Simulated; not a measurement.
Species: C4H10OSi, charge 0, multiplicity 1. SMILES: C[SiH2]CC(C)=O
Geometry: optimised at B3LYP-D3(BJ)/def2-TZVP.

Wanted: atomisation energy, in kcal/mol. Terms: no spin-orbit coupling; dispersion terms only where a functional's name holds one; open shells spin-unrestricted; frozen cores in correlated levels; atomisation electronic, to ground-state atoms; non-relativistic. CBS(X,Y): correlation extrapolated as X^-3; Hartree-Fock from the larger set. First-principles rows: single points at B3LYP-D3(BJ) geometries.

```tsv
species	coefficient	E at HF/3-21G, Eh	E at PBE/def2-TZVPD, Eh
C[SiH2]CC(C)=O	-1	-518.27915	-522.82246
C atom	+4	-37.48107	-37.79605
H atom	+10	-0.49620	-0.49962
O atom	+1	-74.39366	-75.01069
Si atom	+1	-287.34443	-289.22297
```

Coupled cluster is a level with limits of its own, used here on species with T1 under 0.025 (0.045 for open shells) and stable references: CCSD(T)/CBS(cc-pV(T+d)Z,cc-pV(Q+d)Z). Value to compare with, CCSD(T)/CBS(cc-pV(T+d)Z,cc-pV(Q+d)Z): 1493.1 kcal/mol. 1 Eh = 627.5095 kcal/mol.

Q: Work the quantity out at each level, and compare with CCSD(T)/CBS(cc-pV(T+d)Z,cc-pV(Q+d)Z).

A: 
- HF/3-21G: the sum of coefficient times E is 1.65478 Eh, or 1038.39 kcal/mol. Result: 1038.4 kcal/mol. Its difference against CCSD(T)/CBS(cc-pV(T+d)Z,cc-pV(Q+d)Z) is -454.7 kcal/mol.
- PBE/def2-TZVPD: the sum of coefficient times E is 2.40840 Eh, or 1511.29 kcal/mol. Result: 1511.3 kcal/mol. Its difference against CCSD(T)/CBS(cc-pV(T+d)Z,cc-pV(Q+d)Z) is 18.2 kcal/mol.
